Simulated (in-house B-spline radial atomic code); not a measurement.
## B3LYP (VWN-RPA) excitations of the francium ion Fr⁺

Method: B3LYP (VWN-RPA). Computed with an all-electron radial atomic-structure program (B-spline basis): linear response of the closed shell [Xe] 4f14 5d10 6s2 6p6 with the functional's adiabatic kernel; scalar-relativistic (spin-free one-electron X2C), finite nucleus, no spin-orbit coupling, no double excitations, S, P, D and F terms only; shells from n = 4 respond. Only terms of natural parity with L up to 3 were computed.

Spin-orbit coupling is strong here, so these LS terms don't match observed levels.

Command:
```bash
python run_td.py task.json out
```
Settings (radii: box in bohr, nucleus in fm):
```
Z                        87
electrons                86
configuration            [Xe] 4f14 5d10 6s2 6p6
hamiltonian              x2c
method                   b3lyp
box_radius               41.61
rms_radius               5.6951
intervals                73
```

Cost of the run: 11 s on 1 thread of Arm Neoverse N1, on a shared host.

The lowest states, in the order of their Tamm-Dancoff energies; the method's threshold (minus the highest occupied level) is 18.536 eV. Labels give the largest channel, * marks a mixed state, and oscillator strengths are full-response dipole values. Semilocal kernels can invert the small singlet-triplet splittings of Rydberg terms. Energies in eV:

```json
{"state": "6p → 7s 3P", "full response": "11.491", "Tamm-Dancoff": "11.503", "oscillator strength": "-"}
{"state": "6p → 7s 1P", "full response": "?", "Tamm-Dancoff": "?", "oscillator strength": "?"}
{"state": "6p → 6d 3P", "full response": "12.943", "Tamm-Dancoff": "12.969", "oscillator strength": "-"}
{"state": "6p → 6d 3F", "full response": "13.016", "Tamm-Dancoff": "13.057", "oscillator strength": "-"}
{"state": "6p → 6d 1F", "full response": "13.589", "Tamm-Dancoff": "13.596", "oscillator strength": "-"}
{"state": "6p → 7p 3S", "full response": "14.127", "Tamm-Dancoff": "14.134", "oscillator strength": "-"}
{"state": "6p → 7p 3D", "full response": "14.244", "Tamm-Dancoff": "14.249", "oscillator strength": "-"}
{"state": "6p → 7p 1D", "full response": "14.307", "Tamm-Dancoff": "14.311", "oscillator strength": "-"}
{"state": "6p → 7p 1S", "full response": "14.881", "Tamm-Dancoff": "14.941", "oscillator strength": "-"}
{"state": "6p → 6d 1P", "full response": "14.923", "Tamm-Dancoff": "15.092", "oscillator strength": "2.41"}
{"state": "6p → 8s 3P", "full response": "15.979", "Tamm-Dancoff": "15.980", "oscillator strength": "-"}
{"state": "6p → 8s 1P", "full response": "16.046", "Tamm-Dancoff": "16.051", "oscillator strength": "0.173"}
{"state": "6p → 7d 3P", "full response": "16.589", "Tamm-Dancoff": "16.592", "oscillator strength": "-"}
{"state": "6p → 7d 3F", "full response": "16.598", "Tamm-Dancoff": "16.602", "oscillator strength": "-"}
{"state": "6p → 7d 1F", "full response": "16.673", "Tamm-Dancoff": "16.674", "oscillator strength": "-"}
{"state": "6p → 8p 3S", "full response": "?", "Tamm-Dancoff": "?", "oscillator strength": "-"}
{"state": "6p → 8p 3D", "full response": "16.705", "Tamm-Dancoff": "16.706", "oscillator strength": "-"}
{"state": "6p → 8p 1D", "full response": "16.725", "Tamm-Dancoff": "16.725", "oscillator strength": "-"}
{"state": "6p → 8p 1S", "full response": "16.885", "Tamm-Dancoff": "16.903", "oscillator strength": "-"}
{"state": "6p → 5f 3D", "full response": "16.939", "Tamm-Dancoff": "16.943", "oscillator strength": "-"}
```

(1) Where does 6p → 8p 3S lie?

(2) Where does 6p → 7s 1P lie?

(3) How large is the singlet-triplet splitting of 6p → 7s (P terms) in Tamm-Dancoff?

(4) What polarisabilities and dispersion coefficient does the method give?

Answers

(1) At 16.674 eV in full response, 16.676 eV in Tamm-Dancoff.

(2) At 11.817 eV in full response, 11.829 eV in Tamm-Dancoff, oscillator strength 0.48.

(3) 0.326 eV, from the unrounded values.

(4) Dipole 20.23 bohr³, quadrupole 125 bohr⁵, C6 208.4 hartree·bohr⁶ for two such species.
